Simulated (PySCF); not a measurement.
# Structure elucidation problem

An unknown has the formula C6H6NP3. Its calculated NMR data are:

1H NMR (300 MHz, computed): δ 11.19 (m, 1H), 3.77 (m, 2H), 1.45 (t, 3H).

13C{1H} NMR (computed): δ 223.5 (C), 190.0 (CH), 173.3 (C), 126.7 (C), 41.6 (CH2), 32.0 (CH3).

Theoretical values (PySCF 2.14): coordinates at the GFN2-xTB level, shielding tensors at PBE0/pcSseg-1 (GIAO). Averaged over atoms made equivalent by symmetry, fast rotation or ring inversion, relativity neglected, in vacuum, single conformer.

Scale: 1H (σref 31.72), 13C (σref 186.93) vs TMS (reference shieldings calculated alike).

Q: Propose a structure and justify it.

A: 
- 6 carbon signals for 6 carbons: no two carbons are equivalent.
- Carbon types of the structure: 3 × C, 1 × CH, 1 × CH2, 1 × CH3, which accounts for all hydrogens.
- δC 223.5, 173.3: substituted aromatic carbon.
- δC 190.0: aromatic CH.
- δC 126.7: nitrile carbon; this is the usual window of a C≡N carbon, which has no attached hydrogen.
- δC 41.6: sp3 CH2 on an aromatic ring; saturated and bonded to C and H only.
- δC 32.0: methyl carbon; saturated and bonded to C and H only.
- δH 11.19: hydrogen on an aromatic CH; the ring current deshields protons in the ring plane.
- δH 3.77: hydrogen on an sp3 CH2 on an aromatic ring.

These data were computed for SMILES CCc1pcpc(C#N)p1.

The data come from this structure; uniqueness wasn't tested.

Splittings by 31P in the carbon and heteronuclear signals aren't shown, as no couplings were computed. Shifts are as computed. Against solution values, carbons near 30 ppm lie about +3 ppm off and those near 130 ppm about +5 ppm. Of 1211 compounds with measured shifts, 218 miss one by over three times the rms of a fit or turn the order of signals round; such compounds aren't used in these exercises. No couplings were computed; multiplicities are counted from neighbouring protons, with m where these are inequivalent, close in shift, in a saturated or five-membered ring or joined by F or P, and br s for small geminal =CH2 splittings.

The PBE0/pcSseg-1 NMR shielding run behind this (16 atoms in its input) took 53 s on one thread of Intel Xeon Platinum 8488C, with a peak memory of 1 GiB. The host was shared with other jobs, which can slow a run.
